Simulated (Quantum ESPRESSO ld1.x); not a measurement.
The run below uses ld1.x (Quantum ESPRESSO 7.5).

```
 &input
    atom='Po',
    iswitch=1,
    rel=2,
    dft='BLYP',
    config='[Hg] 6p1 5f1',
    rel_dist='energy',
    verbosity='high',
    lsmall=.true.,
    prefix='ld1',
    max_out_wfc=37,
    file_charge='ld1.rho',
 /
```

Command: `OMP_NUM_THREADS=1 ld1.x < ld1.in > ld1.out`

It prints (banner and zero overlaps left out):

```
     Program LD1 v.7.5 starts

     --------------------------- All-electron run ----------------------------

     dirac relativistic calculation

     atomic number is 84.00
     dft =BLYP   lsd =0 sic =0 latt =0  beta=0.20 tr2=1.0E-14
     Exchange-correlation= BLYP
                           (   1   3   1   3   0   0   0)
     mesh =2131 r(mesh) = 100.40211 a.u. xmin = -8.00 dx = 0.00800
     1 Ry =  13.60569312 eV, c = 137.03599908

     n l j   nl                  e(Ry)          e(Ha)          e(eV)
     Spin orbit split results
     1 0 0.5 1S 1( 2.00)   -6845.990100093   -3422.995050046 -93144.4404249
     2 0 0.5 2S 1( 2.00)   -1235.698701614    -617.849350807 -16812.5373266
     2 1 0.5 2P 1( 2.00)   -1187.691875647    -593.845937824 -16159.3711847
     2 1 1.5 2P 1( 4.00)   -1007.052379554    -503.526189777 -13701.6456350
     3 0 0.5 3S 1( 2.00)    -301.022618174    -150.511309087  -4095.6213660
     3 1 0.5 3P 1( 2.00)    -279.345582180    -139.672791090  -3800.6902664
     3 1 1.5 3P 1( 4.00)    -238.760657655    -119.380328827  -3248.5042379
     4 0 0.5 4S 1( 2.00)     -71.180645978     -35.590322989   -968.4620255
     4 1 0.5 4P 1( 2.00)     -61.719988997     -30.859994499   -839.7432299
     4 1 1.5 4P 1( 4.00)     -51.648356065     -25.824178033   -702.7116829
     3 2 1.5 3D 1( 4.00)    -203.432980240    -101.716490120  -2767.8467002
     3 2 2.5 3D 1( 6.00)    -194.865328079     -97.432664039  -2651.2778542
     5 0 0.5 5S 1( 2.00)     -14.145854318      -7.072927159   -192.4641528
     5 1 0.5 5P 1( 2.00)     -10.814217090      -5.407108545   -147.1349191
     5 1 1.5 5P 1( 4.00)      -8.811357334      -4.405678667   -119.8846239
     4 2 1.5 4D 1( 4.00)     -36.310806566     -18.155403283   -494.0336912
     4 2 2.5 4D 1( 6.00)     -34.432375765     -17.216187882   -468.4763382
     6 0 0.5 6S 1( 2.00)      -2.663483647      -1.331741823    -36.2385411
     5 2 1.5 5D 1( 4.00)      -4.119426863      -2.059713431    -56.0476577
     5 2 2.5 5D 1( 6.00)      -3.863446933      -1.931723467    -52.5648734
     4 3 2.5 4F 1( 6.00)     -14.482113114      -7.241056557   -197.0391868
     4 3 3.5 4F 1( 8.00)     -14.042609878      -7.021304939   -191.0594406
     6 1 0.5 6P 1( 1.00)      -1.885861596      -0.942930798    -25.6584542
     6 1 1.5 6P 1( 0.00)      -1.636924590      -0.818462295    -22.2714936
     5 3 2.5 5F 1( 1.00)      -0.482407894      -0.241203947     -6.5634938
     5 3 3.5 5F 1( 0.00)      -0.480266035      -0.240133017     -6.5343523
     Averaged results
     1 0     1S 1( 2.00)   -6845.990100093   -3422.995050046 -93144.4404249
     2 0     2S 1( 2.00)   -1235.698701614    -617.849350807 -16812.5373266
     2 1     2P 1( 6.00)   -1067.265544918    -533.632772459 -14520.8874849
     3 0     3S 1( 2.00)    -301.022618174    -150.511309087  -4095.6213660
     3 1     3P 1( 6.00)    -252.288965830    -126.144482915  -3432.5662474
     4 0     4S 1( 2.00)     -71.180645978     -35.590322989   -968.4620255
     4 1     4P 1( 6.00)     -55.005567043     -27.502783521   -748.3888652
     3 2     3D 1(10.00)    -198.292388943     -99.146194472  -2697.9053926
     5 0     5S 1( 2.00)     -14.145854318      -7.072927159   -192.4641528
     5 1     5P 1( 6.00)      -9.478977252      -4.739488626   -128.9680556
     4 2     4D 1(10.00)     -35.183748085     -17.591874043   -478.6992794
     6 0     6S 1( 2.00)      -2.663483647      -1.331741823    -36.2385411
     5 2     5D 1(10.00)      -3.965838905      -1.982919452    -53.9579871
     4 3     4F 1(14.00)     -14.230968407      -7.115484204   -193.6221890
     6 1     6P 1( 1.00)      -1.719903592      -0.859951796    -23.4004805
     5 3     5F 1( 1.00)      -0.481183974      -0.240591987     -6.5468415

     final scf error:  4.1E-15 reached in  30 iterations

     Etot =  -44494.777919 Ry,  -22247.388959 Ha, -605382.293940 eV

     Ekin =   52304.135376 Ry,   26152.067688 Ha,  711634.014994 eV
     Encl = -112906.276514 Ry,  -56453.138257 Ha,-1536168.149913 eV
     Eh   =   16922.514305 Ry,    8461.257153 Ha,  230242.536506 eV
     Exc  =    -815.151086 Ry,    -407.575543 Ha,  -11090.695527 eV

     normalization and overlap integrals

     s(1S/1S) =  1.000000  <r> =   0.0155  <r2> =    0.0003  r(max) =   0.0094
     LC norm =  0.89654340 + SC norm =  0.10345660 =  1.00000000
     s(2S/2S) =  1.000000  <r> =   0.0646  <r2> =    0.0050  r(max) =   0.0553
     LC norm =  0.97604247 + SC norm =  0.02395753 =  1.00000000
     s(2P/2P) =  1.000000  <r> =   0.0529  <r2> =    0.0035  r(max) =   0.0408
     LC norm =  0.97595035 + SC norm =  0.02404965 =  1.00000000
     s(2P/2P) =  1.000000  <r> =   0.0621  <r2> =    0.0047  r(max) =   0.0483
     LC norm =  0.97900306 + SC norm =  0.02099694 =  1.00000000
     s(3S/3S) =  1.000000  <r> =   0.1681  <r2> =    0.0325  r(max) =   0.1565
     LC norm =  0.99190558 + SC norm =  0.00809442 =  1.00000000
     s(3P/3P) =  1.000000  <r> =   0.1587  <r2> =    0.0294  r(max) =   0.1456
     LC norm =  0.99195966 + SC norm =  0.00804034 =  1.00000000
     s(3P/3P) =  1.000000  <r> =   0.1754  <r2> =    0.0357  r(max) =   0.1616
     LC norm =  0.99284997 + SC norm =  0.00715003 =  1.00000000
     s(4S/4S) =  1.000000  <r> =   0.3698  <r2> =    0.1546  r(max) =   0.3511
     LC norm =  0.99718062 + SC norm =  0.00281938 =  1.00000000
     s(4P/4P) =  1.000000  <r> =   0.3704  <r2> =    0.1562  r(max) =   0.3483
     LC norm =  0.99727888 + SC norm =  0.00272112 =  1.00000000
     s(4P/4P) =  1.000000  <r> =   0.4053  <r2> =    0.1867  r(max) =   0.3803
     LC norm =  0.99762284 + SC norm =  0.00237716 =  1.00000000
     s(3D/3D) =  1.000000  <r> =   0.1521  <r2> =    0.0272  r(max) =   0.1251
     LC norm =  0.99296011 + SC norm =  0.00703989 =  1.00000000
     s(3D/3D) =  1.000000  <r> =   0.1571  <r2> =    0.0288  r(max) =   0.1291
     LC norm =  0.99319463 + SC norm =  0.00680537 =  1.00000000
     s(5S/5S) =  1.000000  <r> =   0.8094  <r2> =    0.7338  r(max) =   0.7506
     LC norm =  0.99920811 + SC norm =  0.00079189 =  1.00000000
     s(5P/5P) =  1.000000  <r> =   0.8587  <r2> =    0.8304  r(max) =   0.7876
     LC norm =  0.99929695 + SC norm =  0.00070305 =  1.00000000
     s(5P/5P) =  1.000000  <r> =   0.9462  <r2> =    1.0082  r(max) =   0.8600
     LC norm =  0.99940726 + SC norm =  0.00059274 =  1.00000000
     s(4D/4D) =  1.000000  <r> =   0.4079  <r2> =    0.1921  r(max) =   0.3683
     LC norm =  0.99782606 + SC norm =  0.00217394 =  1.00000000
     s(4D/4D) =  1.000000  <r> =   0.4190  <r2> =    0.2025  r(max) =   0.3803
     LC norm =  0.99791338 + SC norm =  0.00208662 =  1.00000000
     s(6S/6S) =  1.000000  <r> =   1.9552  <r2> =    4.2779  r(max) =   1.7527
     LC norm =  0.99985006 + SC norm =  0.00014994 =  1.00000000
     s(5D/5D) =  1.000000  <r> =   1.1456  <r2> =    1.5075  r(max) =   0.9774
     LC norm =  0.99959429 + SC norm =  0.00040571 =  1.00000000
     s(5D/5D) =  1.000000  <r> =   1.1837  <r2> =    1.6103  r(max) =   1.0092
     LC norm =  0.99961831 + SC norm =  0.00038169 =  1.00000000
     s(4F/4F) =  1.000000  <r> =   0.4261  <r2> =    0.2162  r(max) =   0.3319
     LC norm =  0.99826866 + SC norm =  0.00173134 =  1.00000000
     s(4F/4F) =  1.000000  <r> =   0.4321  <r2> =    0.2222  r(max) =   0.3373
     LC norm =  0.99830422 + SC norm =  0.00169578 =  1.00000000
     s(6P/6P) =  1.000000  <r> =   2.2651  <r2> =    5.7709  r(max) =   1.9921
     LC norm =  0.99988973 + SC norm =  0.00011027 =  1.00000000
     s(6P/6P) =  1.000000  <r> =   2.5108  <r2> =    7.0812  r(max) =   2.2104
     LC norm =  0.99990961 + SC norm =  0.00009039 =  1.00000000
     s(5F/5F) =  1.000000  <r> =   4.3252  <r2> =   22.4531  r(max) =   3.6009
     LC norm =  0.99997325 + SC norm =  0.00002675 =  1.00000000
     s(5F/5F) =  1.000000  <r> =   4.3664  <r2> =   22.8299  r(max) =   3.6298
     LC norm =  0.99997416 + SC norm =  0.00002584 =  1.00000000

     LC charge = 81.40775315 + SC charge =  0.59224685 = 82.00000000

     ------------------------ End of All-electron run ------------------------
```

Run on one thread of a shared host, so times are rough (Intel(R) Xeon(R) Processor @ 2.60GHz): 0.8 s of CPU time, 1.2 s wall, 30 iterations on 2131 mesh points.
